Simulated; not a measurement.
The gradient vanishes at this geometry of H6Si3.

```xyz
9

Si     0.0766    -0.4968     1.7102
Si     1.6435    -0.3434    -0.0917
Si    -1.6367     0.2998     0.2420
H      1.7219     1.0702    -0.5958
H      3.0305    -0.7623     0.2911
H      1.2087    -1.2149    -1.2363
H     -2.9769     0.4159     0.9024
H     -1.2769     1.6582    -0.2907
H     -1.7904    -0.6268    -0.9311
```
Charge 0, spin multiplicity 1.

Q: Is this stationary point a minimum or a saddle point for PBE-D3(BJ)/def2-TZVP, restricted? Give the evidence from the Hessian.

A: Saddle of order 2, 139i, 123i cm⁻¹. Modes (cm⁻¹): 139i, 123i, 127, 307, 368, 378, 379, 458, 541, 793, 825, 879, 892, 909, 915, 2113, 2120, 2124, 2134, 2148, 2149. The lowest imaginary mode moves mainly H6, H9, H8, H4, H7. Stepping along it and relaxing lowers the energy by 1.38 kcal/mol: the bonds are kept (that point against this one: sorted bond angles differing by up to 14°; H–Si–Si–Si torsions 23/91/157° against 59/180°), and the point group is then C2 (minimum). The finite-difference Hessian keeps the D3 coordination weights fixed. Another start of this set ends 21.1 kcal/mol lower than the final point ([SiH2]1[SiH2][SiH2]1; D3h).
